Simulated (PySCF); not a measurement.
**Worked example: the barrier**

An elementary step of CH8FNSi, singlet (CH₇NSi ([CH3][SiH2][NH2]) + HF → CH₅FSi ([CH3][SiH2][F]) + NH₃; bonds formed: Si1–F7, N2–H6; bonds broken: Si1–N2, H6–F7). “Start” is the structure reached by relaxing down from the saddle towards the reactants; PBE0-D4/def2-TZVP structures. The saddle:

```
12
angstrom
Si -0.6796 0.1628 0.0149
N -0.0198 -1.5458 0.3711
H -1.5703 -0.2194 -1.1441
H -1.6489 0.5789 1.0484
C 0.5310 1.3462 -0.7524
H 0.5517 -1.0375 1.2247
F 0.6745 0.1527 1.7150
H -0.7244 -2.2137 0.6586
H 0.5434 -1.9512 -0.3659
H 1.0308 1.9454 0.0064
H 1.2953 0.7917 -1.3066
H 0.0162 1.9897 -1.4701
```

PySCF 2.14 with density fitting (its default auxiliary sets; JK sets also for MP2 and CCSD(T)); basis: def2-TZVPP and def2-QZVPP; cores frozen in the correlated methods.

Energies in eV:

| quantity | saddle | start |
| --- | --- | --- |
| Hartree–Fock, triple zeta (X = 3) | -13209.70846 | -13210.86987 |
| Hartree–Fock, quadruple zeta (X = 4) | -13210.21154 | -13211.37584 |
| MP2 correlation, X = 3 | -22.24789 | -21.89812 |
| MP2 correlation, X = 4 | -23.94432 | -23.58038 |
| CCSD(T) correlation, X = 3 | -24.15982 | -23.83039 |

**Question.** Work out the barrier at the basis limit: extrapolate Hartree–Fock as E(X) = E∞ + A exp(−7.88 √X) and the MP2 correlation as E(X) = E∞ + B X^−2.97 (the exponents that Neese and Valeev fitted for def2-TZVPP and QZVPP), then add CCSD(T) − MP2 in triple zeta.

**Answer.** Each step is linear, so take the differences first (saddle − start): Hartree–Fock 1.16141 (X = 3) and 1.16430 (X = 4); MP2 correlation -0.34977 and -0.36394; CCSD(T) correlation -0.32943.
Two points give E∞ = E(4) + w [E(4) − E(3)], with w = 1/(exp(7.88 (2 − √3)) − 1) = 0.1377 for Hartree–Fock and w = 1/((4/3)^2.97 − 1) = 0.7407 for the correlation.
Hartree–Fock: 1.16430 + 0.1377 × 0.00289 = 1.1647 eV.
MP2 correlation: -0.36394 + 0.7407 × (-0.01417) = -0.3744 eV.
CCSD(T) − MP2: -0.32943 − (-0.34977) = 0.0203 eV.
Sum: 1.1647 + (-0.3744) + 0.0203 = 0.8106 eV, or 18.69 kcal/mol. Plain CCSD(T) in triple zeta gives 0.8320 eV, so the larger basis shifts the result by -0.0214 eV.

No T1 diagnostic of these runs exceeds 0.012.

Steps of this kind, hydrogen fluoride cutting a network bond, underlie vapour etching and the fluorination step of atomic layer etching.

Labels in which every atom is bracketed show which atoms are joined, not bond orders.

For scale, one of the runs: CCSD(T)/def2-TZVPP, 247 basis functions, launched by `OMP_NUM_THREADS=4 python run.py`. Time: 28 min of wall clock on 4 CPU threads of an Intel Xeon; the host was shared. Peak host memory: 5.3 GiB.
